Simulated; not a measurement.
Results of a calculation; reference values are marked as such.
Valence configurations of the fermium ion Fm+ (all share [Rn]). Level of theory: Dirac Kohn-Sham, PBE, spin-unpolarised, spherical densities, finite nucleus; open shells fill j = l - 1/2 first; Fermi nuclear charge, rms radius 5.89 fm (estimated from 0.836 A^(1/3) + 0.57 fm) (a radial shooting solver on a logarithmic mesh with Libxc functionals). Energies are relative to 5f12 7s1; eigenvalues in eV.

| valence | E (eV) | e(5f5/2) | e(5f7/2) | e(6d3/2) | e(7p1/2) | e(7s1/2) |
|---|---|---|---|---|---|---|
| 5f12 7s1 | 0.000 | -12.651 | -10.695 | - | - | -9.556 |
| 5f12 7s0.5 7p0.5 | 1.781 | -13.249 | -11.292 | - | -6.333 | -9.917 |
| 5f11.5 7s1 7p0.5 | 2.977 | -16.089 | -14.079 | - | -6.817 | -10.640 |
| 5f12 6d1 | 3.012 | -11.557 | -9.606 | -5.974 | - | - |
| 5f11 7s2 | 3.225 | -18.512 | -16.449 | - | - | -11.029 |
| 5f11 6d1 7s1 | 5.508 | -16.986 | -14.928 | -7.946 | - | -10.364 |
| 5f11 6d1 7p1 | 9.385 | -18.102 | -16.042 | -8.782 | -7.101 | - |
| 5f10 6d2 7s1 | 14.023 | -21.391 | -19.233 | -9.159 | - | -11.004 |
| 5f10 6d1 7s1 7p1 | 16.683 | -24.153 | -21.986 | -11.025 | -7.943 | -12.325 |
| 5f10 7s1 7p2 | 20.207 | -27.009 | -24.833 | - | -8.934 | -13.605 |

NIST lists [Rn] 5f12 7s1 as the ground configuration; this level of theory agrees among the configurations tried. The energies are those of spherical spin-averaged densities, not of single terms.

Cost: 10 timed runs behind this took 0.19 to 0.22 s of wall time each (median 0.21 s), on one thread (processor not recorded).
